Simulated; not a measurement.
Gas-phase electronic energies from the program, PBE0-D4/def2-TZVP geometries. CCSD(T)/CBS is the MP2 limit (def2-TZVPP, def2-QZVPP) plus CCSD(T) − MP2 in def2-TZVPP, frozen cores. DFT in def2-TZVPP. B3LYP here is the variant with VWN-RPA as its local correlation; programs differ in this. One conformer a species, not always the lowest.

`BB1OCC1O` → `BC1BOCO1`  (isomerisation)

| level | ΔE (kJ/mol) |
| --- | --- |
| PBE-D4 | -108.9 |
| r2SCAN-D4 | -120.2 |
| B3LYP-D4 | -115.7 |
| ωB97M-V | -116.7 |
| B2PLYP | -115.7 |
| r2SCAN | -120.0 |
| PBE0 | -110.9 |
| HF/def2-TZVPP | -120.3 |

(1) What does CCSD(T)/CBS give? (Best estimate.)

Largest T1 diagnostic among the species: 0.014.

Answers

(1) The calculation gave: -111.2 kJ/mol. The listed levels differ from it by 2.3, -9.0, -4.5, -5.5, -4.5, -8.8, 0.3, -9.1 kJ/mol.

In def2-TZVPP, CCSD(T) changes the Hartree–Fock value by +7.3 kJ/mol (the triples alone add −1.2 kJ/mol) and MP2 changes it by +3.9 kJ/mol. From PBE to PBE0 (25 % exact exchange), in def2-TZVPP and without D4, ΔE moves by −3.4 kJ/mol.

CCSD(T)/CBS has its own doubt, a few kJ/mol and more with outer-core shells, so smaller differences from it don't rank the levels.

Wall times of runs on species here (12 atoms): PBE-D4/def2-TZVPP single point (2 runs), 2.9 to 3 s each; CCSD(T)/def2-TZVPP single point (2 runs), 3.8 to 4.2 min each. They ran on 4 threads of Arm Neoverse V1. The hosts were shared, so the times are rough. The program was a development build.
